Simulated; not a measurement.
Two members of one family (Same ligands, another metal), computed with an electronic-structure code in the gas phase; def2 core potentials for Au, I, no spin–orbit coupling. Binding counts from free atoms in the multiplicity of their measured ground term, without zero-point energy. Names give formal oxidation states. The structures are stationary points that may keep the symmetry of their start.

First: Cu(CO)I (singlet, charge 0, PBE0-D4/def2-SVP geometry).

```xyz
4

Cu   -0.4414   -0.4042   -0.0258
C     0.9085    0.8268    0.0641
O     1.7406    1.5879    0.1188
I    -2.2076   -2.0105   -0.1571
```

```tsv
level	HOMO (eV)	LUMO (eV)	gap (eV)	binding per atom (eV)
PBE-D4/def2-SVP	-5.80	-3.28	2.52	4.32
PBE0-D4/def2-SVP	-6.72	-2.51	4.21	4.01
PBE0-D4/def2-TZVP	-6.92	-2.62	4.30	3.90
CAM-B3LYP-D4/def2-TZVP	-8.07	-1.53	6.55	3.87
LC-ωPBE/def2-TZVP	-9.36	-0.30	9.06	3.92
```

Metal–donor distances: 1 × C 1.83 Å, 1 × I 2.39 Å.

Second: Au(CO)I (singlet, charge 0, PBE0-D4/def2-SVP geometry).

```xyz
4

Au   -0.353   -0.073   -0.489
C     0.765    0.159    1.061
O     1.422    0.297    1.973
I    -1.834   -0.382   -2.545
```

Q: Estimate the same table for the second.

A: 
```csv
level,HOMO (eV),LUMO (eV),gap (eV),binding per atom (eV)
PBE-D4/def2-SVP,-6.12,-3.21,2.91,4.11
PBE0-D4/def2-SVP,-7.08,-2.41,4.66,3.86
PBE0-D4/def2-TZVP,-7.18,-2.42,4.76,3.87
CAM-B3LYP-D4/def2-TZVP,-8.33,-1.41,6.92,3.81
LC-ωPBE/def2-TZVP,-9.57,-0.29,9.29,3.84
```

Metal–donor distances: 1 × C 1.93 Å, 1 × I 2.55 Å.

Run times: 17 timed runs behind this (inputs of 4 atoms) took 0.6 to 37 s of wall time each (median 3.5 s), on 2 to 4 threads of AMD EPYC 7B13 or Intel Xeon Platinum 8375C. For example: PBE-D4/def2-SVP single point (2 runs), 0.6 to 1.5 s each; PBE0-D4/def2-TZVP single point (6 runs), 1.7 to 37 s each. Each time covers all that its run computed. The hosts were shared, and the program was a development build.
